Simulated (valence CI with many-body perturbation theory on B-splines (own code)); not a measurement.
# Forbidden lines of Bh34+

Level of theory: configuration interaction combined with many-body perturbation theory (CI+MBPT): five valence electrons over a frozen Dirac-Fock core [Xe] 4f14, a basis of 7 s, 7 p, 8 d, 6 f, 4 g, 1 h functions for each j, with the one-electron correlation potential Σ1 (screened to all orders), the two-electron term Σ2, the three-electron term Σ3, Breit, model QED; selected single and double excitations, second order for the rest, scaled by the run's own slope (own B-spline code, finite nucleus).

The last digits are not significant, and no measured levels were compared; by estimate large intervals hold to a few tenths of a per cent, small ones and those within an open d or f shell to about a per cent. Excitations out of the core, of the other parity, are not computed and may begin above about 117 eV (a cautious bound); beyond it only levels of the ground parity were kept, without lifetimes.

Lines 1 to 50 of 120 in falling wavelength, among levels below 943050 cm⁻¹, chosen from the decays that carry over 1 % of a level's rate. Wavelengths and rates use the calculated energies. Electric multipoles are in the length gauge, E1 and E2 with the static RPA response of the core. Weak lines are less certain than strong ones. Lines between different terms over intervals too small for the method are left out, as are lines whose strength nearly cancels. Branching is blank where the lifetime is uncertain.

Levels are named by their leading jj configuration (3d3/2^4 stands for four electrons in 3d with j = 3/2), which in mixed levels can hold well under half, so a name can repeat and another be missing. Letters in brackets count levels of one name in rising energy.

| λ vac (Å) | Upper | Lower | Type | A (s⁻¹) | Branch % |
| --- | --- | --- | --- | --- | --- |
| 14130 | (5d3/2^3 5d5/2^2) J=11/2 | (5d3/2^3 5d5/2^2) J=7/2 [a] | E2 | 4.96e-07 |  |
| 9661 | (5d3/2^3 5d5/2^2) J=9/2 | (5d3/2^3 5d5/2^2) J=11/2 | M1 | 7.99e+00 | 2.1 |
| 5738 | (5d3/2^3 5d5/2^2) J=9/2 | (5d3/2^3 5d5/2^2) J=7/2 [a] | M1 | 4.51e+01 | 11.9 |
| 4591 | (5d3/2^3 5d5/2^2) J=5/2 [b] | (5d3/2^3 5d5/2^2) J=3/2 [a] | M1 | 6.54e+01 | 1.1 |
| 3243 | (5d3/2^3 5d5/2^2) J=1/2 | (5d3/2^3 5d5/2^2) J=3/2 [a] | M1 | 5.39e+02 | 36.8 |
| 2831 | (5d3/2^3 5d5/2^2) J=7/2 [b] | (5d3/2^3 5d5/2^2) J=7/2 [a] | M1 | 7.38e+01 | 1.6 |
| 1884 | (5d3/2^3 5d5/2^2) J=5/2 [b] | (5d3/2^3 5d5/2^2) J=5/2 [a] | M1 | 9.01e+02 | 15.6 |
| 1472 | (5d3/2^2 5d5/2^3) J=3/2 [c] | (5d3/2^2 5d5/2^3) J=5/2 [c] | M1 | 1.20e+03 | 1.2 |
| 1359 | (5d3/2^3 5d5/2^2) J=3/2 [b] | (5d3/2^3 5d5/2^2) J=3/2 [a] | M1 | 6.35e+02 | 3.0 |
| 980.0 | (5d3/2^2 5d5/2^3) J=5/2 [d] | (5d3/2^2 5d5/2^3) J=5/2 [b] | M1 | 1.97e+03 | 1.2 |
| 953.5 | (5d3/2^3 5d5/2^2) J=3/2 [b] | (5d3/2^3 5d5/2^2) J=5/2 [a] | M1 | 4.70e+02 | 2.2 |
| 800.2 | (5d3/2^2 5d5/2^3) J=5/2 [d] | (5d3/2^2 5d5/2^3) J=7/2 [a] | M1 | 1.85e+03 | 1.2 |
| 622.1 | (5d3/2^2 5d5/2^3) J=1/2 [a] | (5d3/2^3 5d5/2^2) J=3/2 [b] | M1 | 2.37e+04 | 6.4 |
| 599.4 | (5d3/2^2 5d5/2^3) J=3/2 [a] | (5d3/2^3 5d5/2^2) J=3/2 [b] | M1 | 1.20e+04 | 2.4 |
| 593.8 | (5d3/2^2 5d5/2^3) J=5/2 [b] | (5d3/2^3 5d5/2^2) J=3/2 [b] | M1 | 1.27e+04 | 4.6 |
| 549.9 | (5d3/2 5d5/2^4) J=11/2 | (5d3/2^2 5d5/2^3) J=9/2 [c] | M1 | 4.74e+03 | 1.2 |
| 524.3 | (5d3/2^2 5d5/2^3) J=5/2 [c] | (5d3/2^3 5d5/2^2) J=3/2 [b] | M1 | 6.92e+04 | 20.4 |
| 512.8 | (5d3/2^2 5d5/2^3) J=9/2 [a] | (5d3/2^3 5d5/2^2) J=7/2 [b] | M1 | 2.73e+04 | 13.7 |
| 506.9 | (5d3/2^2 5d5/2^3) J=7/2 [a] | (5d3/2^3 5d5/2^2) J=5/2 [b] | M1 | 4.73e+04 | 16.0 |
| 506.6 | (5d3/2^2 5d5/2^3) J=5/2 [a] | (5d3/2^3 5d5/2^2) J=3/2 [a] | M1 | 1.33e+04 | 2.6 |
| 497.2 | (5d3/2^2 5d5/2^3) J=5/2 [a] | (5d3/2^3 5d5/2^2) J=7/2 [a] | M1 | 3.16e+04 | 6.1 |
| 494.4 | (5d3/2 5d5/2^4) J=3/2 [a] | (5d3/2^2 5d5/2^3) J=1/2 [b] | M1 | 1.29e+04 | 2.0 |
| 491.5 | (5d3/2^2 5d5/2^3) J=1/2 [a] | (5d3/2^3 5d5/2^2) J=1/2 | M1 | 9.62e+04 | 25.9 |
| 490.7 | (5d3/2^3 5d5/2^2) J=5/2 [a] | (5d3/2^4 5d5/2) J=5/2 | M1 | 2.62e+05 | 100.0 |
| 487.0 | (5d3/2^2 5d5/2^3) J=7/2 [a] | (5d3/2^3 5d5/2^2) J=9/2 | M1 | 6.59e+04 | 22.2 |
| 486.4 | (5d3/2^2 5d5/2^3) J=1/2 [b] | (5d3/2^3 5d5/2^2) J=3/2 [b] | M1 | 9.07e+03 | 3.8 |
| 477.2 | (5d3/2^2 5d5/2^3) J=3/2 [a] | (5d3/2^3 5d5/2^2) J=1/2 | M1 | 2.48e+04 | 5.1 |
| 476.2 | (5d3/2^2 5d5/2^3) J=11/2 | (5d3/2^3 5d5/2^2) J=9/2 | M1 | 2.92e+04 | 14.6 |
| 475.4 | (5d3/2^2 5d5/2^3) J=5/2 [b] | (5d3/2^3 5d5/2^2) J=7/2 [b] | M1 | 3.05e+04 | 11.0 |
| 471.7 | (5d3/2 5d5/2^4) J=7/2 [a] | (5d3/2^2 5d5/2^3) J=5/2 [c] | M1 | 5.02e+04 | 9.5 |
| 469.7 | (5d3/2^2 5d5/2^3) J=9/2 [a] | (5d3/2^3 5d5/2^2) J=9/2 | M1 | 2.56e+03 | 1.3 |
| 468.9 | (5d3/2 5d5/2^4) J=5/2 [a] | (5d3/2^2 5d5/2^3) J=3/2 [a] | M1 | 5.79e+04 | 7.6 |
| 466.7 | (5d3/2 5d5/2^4) J=9/2 | (5d3/2^2 5d5/2^3) J=7/2 [c] | M1 | 3.88e+04 | 10.3 |
| 460.6 | (5d3/2 5d5/2^4) J=3/2 [a] | (5d3/2^2 5d5/2^3) J=5/2 [c] | M1 | 5.30e+04 | 8.1 |
| 457.4 | (5d3/2^2 5d5/2^3) J=3/2 [a] | (5d3/2^3 5d5/2^2) J=5/2 [b] | M1 | 8.49e+04 | 17.3 |
| 457.4 | (5d3/2 5d5/2^4) J=7/2 [a] | (5d3/2^2 5d5/2^3) J=9/2 [b] | M1 | 4.43e+04 | 8.4 |
| 454.2 | (5d3/2^2 5d5/2^3) J=5/2 [b] | (5d3/2^3 5d5/2^2) J=5/2 [b] | M1 | 9.86e+04 | 35.5 |
| 453.9 | (5d3/2^2 5d5/2^3) J=11/2 | (5d3/2^3 5d5/2^2) J=11/2 | M1 | 1.70e+05 | 85.3 |
| 448.9 | (5d3/2^2 5d5/2^3) J=7/2 [a] | (5d3/2^3 5d5/2^2) J=7/2 [a] | M1 | 1.07e+05 | 36.2 |
| 448.0 | (5d3/2^2 5d5/2^3) J=9/2 [a] | (5d3/2^3 5d5/2^2) J=11/2 | M1 | 6.55e+04 | 32.9 |
| 446.1 | (5d3/2 5d5/2^4) J=5/2 [b] | (5d3/2^2 5d5/2^3) J=7/2 [c] | M1 | 2.73e+04 | 6.6 |
| 442.5 | (5d3/2 5d5/2^4) J=11/2 | (5d3/2^2 5d5/2^3) J=9/2 [b] | M1 | 3.91e+04 | 9.5 |
| 442.4 | (5d3/2^2 5d5/2^3) J=9/2 [b] | (5d3/2^3 5d5/2^2) J=7/2 [b] | M1 | 2.88e+04 | 9.1 |
| 437.3 | (5d3/2^2 5d5/2^3) J=5/2 [a] | (5d3/2^3 5d5/2^2) J=5/2 [a] | M1 | 4.67e+05 | 90.9 |
| 434.6 | (5d3/2^2 5d5/2^3) J=7/2 [b] | (5d3/2^3 5d5/2^2) J=7/2 [b] | M1 | 3.35e+04 | 33.8 |
| 434.2 | (5d3/2^2 5d5/2^3) J=9/2 [a] | (5d3/2^3 5d5/2^2) J=7/2 [a] | M1 | 1.03e+05 | 51.6 |
| 432.2 | (5d3/2^3 5d5/2^2) J=7/2 [a] | (5d3/2^4 5d5/2) J=5/2 | M1 | 1.22e+05 | 99.5 |
| 429.7 | (5d3/2^2 5d5/2^3) J=5/2 [c] | (5d3/2^3 5d5/2^2) J=7/2 [b] | M1 | 9.76e+04 | 28.8 |
| 427.2 | (5d3/2^2 5d5/2^3) J=3/2 [b] | (5d3/2^3 5d5/2^2) J=1/2 | M1 | 1.75e+04 | 13.1 |
| 426.8 | (5d3/2^2 5d5/2^3) J=1/2 [a] | (5d3/2^3 5d5/2^2) J=3/2 [a] | M1 | 2.50e+05 | 67.5 |

Time and hardware: the calculation behind this took 13 min on one thread of Intel Xeon at 2.3 GHz. The host was shared, so the time is rough.
